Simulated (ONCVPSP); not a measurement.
# La ONCV: all-electron and pseudo phase curves

lanthanum (La), optimised norm-conserving Vanderbilt (ONCV), made with ONCVPSP 4.0.1 (LDA (Perdew-Zunger), scalar-relativistic). Core [Kr] 4d10, reference 5s2 5p6 5d1 6s2. Waves: 5s+6s: rc 3.00 bohr, ncon 4, nbas 7, qcut 5.2 1/bohr, 2 projectors; 5p: rc 2.65 bohr, ncon 3, nbas 7, qcut 5.4 1/bohr, 2 projectors, debl 3.7 Ha; 5d: rc 3.20 bohr, ncon 4, nbas 8, qcut 4.3 1/bohr, 2 projectors, debl 1.7 Ha; f scattering state at 0.22 Ha: rc 3.10 bohr, ncon 4, nbas 8, qcut 3.6 1/bohr, 1 projector. Local part: polynomial inside 2.25 bohr (lpopt 5, dvloc0 0 Ha). Core correction: none.

In the f channel the program set the typed energies aside and used -0.168 Ha.

The phase is arctan(r·R′/R) of the radial function R(r), unwrapped; energies in Ha, scanned from -3 to 5 Ha. A pole is an energy at which the radial function vanishes at the test radius. The pseudo phase is shifted by a multiple of π to meet the all-electron one at the reference energy, and phase errors are pseudo minus all-electron; the curves can meet again beyond the range given. Levels narrower than the energy grid can be missing from the lists of poles.

Q: For each channel, where are the poles, and over which energies does the pseudopotential scatter like the atom?

A:

```tsv
channel	radius (bohr)	reference energy (Ha)	poles, all-electron	poles, pseudo	unbroken range about the reference energy with phases within 0.05 rad	phase error 1 Ha above the reference energy (rad)
s	3.05	-0.14	-1.39, 1.35	-1.39, 1.33, 3.42	below 2.2	-0.001
p	2.69	-0.83	-0.58, 3.01	-0.58, 3.01	below 0.7	-0.006
d	3.24	-0.12	0.20, 2.52	0.20, 2.52	below 3.7	-0.001
f	3.14	-0.17	-0.14, 1.46, 4.06	-0.14, 3.34	-0.2 to -0.1	+0.974
```

Phases in the d channel:

| E (Ha) | all-electron | pseudo |
| --- | --- | --- |
| -2.98 | 1.422 | 1.422 |
| -2.76 | 1.415 | 1.415 |
| -2.54 | 1.407 | 1.407 |
| -2.32 | 1.397 | 1.397 |
| -2.10 | 1.386 | 1.386 |
| -1.88 | 1.372 | 1.372 |
| -1.66 | 1.354 | 1.354 |
| -1.44 | 1.331 | 1.331 |
| -1.22 | 1.300 | 1.300 |
| -1.00 | 1.253 | 1.252 |
| -0.78 | 1.171 | 1.171 |
| -0.56 | 0.992 | 0.992 |
| -0.34 | 0.315 | 0.315 |
| -0.12 | -1.093 | -1.093 |
| 0.10 | -1.488 | -1.488 |
| 0.32 | -1.651 | -1.651 |
| 0.54 | -1.791 | -1.791 |
| 0.76 | -2.012 | -2.012 |
| 0.98 | -2.679 | -2.680 |
| 1.20 | -3.942 | -3.942 |
| 1.42 | -4.363 | -4.363 |
| 1.64 | -4.513 | -4.513 |
| 1.86 | -4.591 | -4.591 |
| 2.08 | -4.642 | -4.642 |
| 2.30 | -4.680 | -4.681 |
| 2.52 | -4.713 | -4.713 |
| 2.74 | -4.743 | -4.744 |
| 2.96 | -4.776 | -4.778 |
| 3.18 | -4.816 | -4.819 |
| 3.40 | -4.872 | -4.881 |
| 3.62 | -4.971 | -4.998 |
| 3.84 | -5.229 | -5.359 |
| 4.06 | -6.361 | -6.846 |
| 4.28 | -7.371 | -7.493 |
| 4.50 | -7.600 | -7.653 |
| 4.72 | -7.691 | -7.725 |
| 4.94 | -7.741 | -7.767 |

Timing: the ONCVPSP run behind this took 6.6 s of wall time on one thread (processor not recorded).
